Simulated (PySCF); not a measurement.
Species: C₂H₉F₃SSi₃.
Bonds: F1–C2, C2–F3, C2–F4, C2–S5, S5–C6, C6–Si7, C6–Si8, C6–Si9. Hydrogens: H10, H11, H12 on Si7; H13, H14, H15 on Si8; H16, H17, H18 on Si9.

The same species was optimised twice, with GFN2-xTB and with PBE0-D3(BJ)/def2-SVP (PySCF), and the same property calculations (PySCF, gas phase) were run on both structures.

```csv
coordinate,GFN2-xTB,PBE0-D3(BJ)/def2-SVP,change
S5–C6 (Å),1.842,1.828,-0.014
C6–Si7 (Å),1.923,1.912,-0.011
C6–Si9 (Å),1.917,1.908,-0.009
C2–S5 (Å),1.818,1.810,-0.008
C2–F4 (Å),1.341,1.334,-0.007
F1–C2 (Å),1.332,1.326,-0.006
C2–F3 (Å),1.337,1.331,-0.006
C6–Si8 (Å),1.914,1.909,-0.005
Si7–C6–Si8 (°),110.3,105.8,-4.5
S5–C6–Si9 (°),107.9,112.1,+4.2
S5–C6–Si8 (°),111.3,114.8,+3.5
Si7–C6–Si9 (°),111.2,108.1,-3.1
F1–C2–S5 (°),109.1,106.9,-2.2
Si8–C6–Si9 (°),114.4,112.4,-2.0
S5–C6–Si7 (°),101.0,102.7,+1.7
F1–C2–F4 (°),106.7,108.2,+1.5
F1–C2–S5–C6 (°),165,178,+13
C2–S5–C6–Si7 (°),161,170,+9
```

Rotational constants: A = 1205, B = 596.7, C = 586.2 MHz (GFN2-xTB) against A = 1219, B = 593.1, C = 584.6 MHz (PBE0-D3(BJ)/def2-SVP). Point groups within 0.08 Å: C1 and C1.

On the GFN2-xTB structure: HOMO (eV) -7.40 [PBE0/pcSseg-1]; LUMO (eV) -0.65 [PBE0/pcSseg-1]; dipole (D) 1.95 [PBE0/pcSseg-1]; GIAO shielding of F1/F3/F4 (mean) (ppm) 215.4 [PBE0/pcSseg-1]; GIAO shielding of C2 (ppm) 42.6 [PBE0/pcSseg-1]; GIAO shielding of S5 (ppm) 359.6 [PBE0/pcSseg-1]; GIAO shielding of C6 (ppm) 186.8 [PBE0/pcSseg-1]; GIAO shielding of Si7/Si8/Si9 (mean) (ppm) 407.6 [PBE0/pcSseg-1].

Question: What do these properties become on the PBE0-D3(BJ)/def2-SVP structure?

Answer: 
```csv
property,level,on GFN2-xTB,on PBE0-D3(BJ)/def2-SVP,change
HOMO (eV),PBE0/pcSseg-1,-7.40,-7.47,-0.07
LUMO (eV),PBE0/pcSseg-1,-0.65,-0.69,-0.04
dipole (D),PBE0/pcSseg-1,1.95,1.59,-0.36
"energy, GFN2-xTB geometry as zero (kcal/mol)",PBE0/pcSseg-1,0.0,-3.2,-3.2
GIAO shielding of F1/F3/F4 (mean) (ppm),PBE0/pcSseg-1,215.4,224.5,+9.1
GIAO shielding of C2 (ppm),PBE0/pcSseg-1,42.6,44.5,+1.9
GIAO shielding of S5 (ppm),PBE0/pcSseg-1,359.6,370.5,+10.9
GIAO shielding of C6 (ppm),PBE0/pcSseg-1,186.8,189.4,+2.6
GIAO shielding of Si7/Si8/Si9 (mean) (ppm),PBE0/pcSseg-1,407.6,404.3,-3.3
```

The heavy atoms differ by 0.218 Å rms after alignment. Among bonds between heavy atoms S5–C6 changes most (-0.014 Å). Changes are differences of the printed values. Neither structure is proved a minimum here.

Shape of the structure used: `[F:1][C:2]([F:3])([F:4])[S:5][C:6]([SiH3:7])([SiH3:8])[SiH3:9]`: F1–C2–S5–C6 178°, C2–S5–C6–Si7 170°.

Wall times with 18 atoms in the input: PBE0/pcSseg-1 NMR shielding (2 runs), 86 s to 1.8 min each; PBE0-D3(BJ)/def2-SVP geometry optimisation, 6.6 min. They ran on one thread of Arm Neoverse N1. This isn't a like-for-like benchmark. The hosts were shared with other jobs, which can slow a run.
